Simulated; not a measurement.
Species: a nucleus of charge 85.8 with 86 electrons. Configuration: [Rn]. Method: scalar-relativistic Kohn-Sham, LDA (Slater exchange, Perdew-Wang correlation), spin-polarised, spherical densities, point nucleus; computed with a radial shooting solver on a logarithmic mesh with Libxc functionals.

Normalised radial functions P(r) = r R(r), r in bohr:

```
   r/bohr * 5p, o 5d (the largest magnitude, 1.26, reaches the edge; | marks zero, & curves that meet)
 0.001981                             &
 0.002306                             &
 0.002685                             &
 0.003125                             o*
 0.003638                             o*
 0.004236                             o*
 0.004931                             o*
  0.00574                             o*
 0.006683                             o *
  0.00778                             o *
 0.009057                             o *
  0.01054                             o  *
  0.01227                             o   *
  0.01429                             o   *
  0.01664                             |o   *
  0.01937                             |o    *
  0.02255                             |o     *
  0.02625                             | o    *
  0.03056                             | o     *
  0.03557                             |  o   *
  0.04141                             |   o  *
  0.04821                             |    &
  0.05612                             |  *  o
  0.06534                             *      o
  0.07546                          *  |       o
  0.08784                      *      |        o
   0.1023                    *        |       o
    0.119                  *          |      o
   0.1386                   *         |    o
   0.1613                       *     | o
   0.1878                          o  *
   0.2187                      o      |      *
   0.2546                  o          |            *
   0.2963                 o           |              *
    0.345                 o           |             *
   0.4016                     o       |      *
   0.4676                           *o|
   0.5443                *            |     o
   0.6337       *                     |             o
   0.7377  *                          |                   o
   0.8588  *                          |                      o
   0.9998      *                      |                      o
    1.164           *                 |                    o
    1.355                 *           |                o
    1.577                      *      |            o
    1.836                          *  |        o
    2.138                           * |    o
    2.489                            *|  o
    2.897                             *o
    3.373                             *o
    3.927                             &
    4.571                             &
    5.322                             &
    6.195                             &
    7.212                             &
    8.396                             &
```

5p: eigenvalue -123.93 eV, 3 radial nodes at r = 0.0654, 0.188, 0.452 bohr, <r> = 0.875 bohr, 90 % of the charge inside 1.25 bohr. 5d: eigenvalue -43.340 eV, 2 radial nodes at r = 0.172, 0.482 bohr, <r> = 1.09 bohr, 90 % of the charge inside 1.61 bohr.

Cost: the run behind this took 0.3 s (wall time) on one thread (processor not recorded).
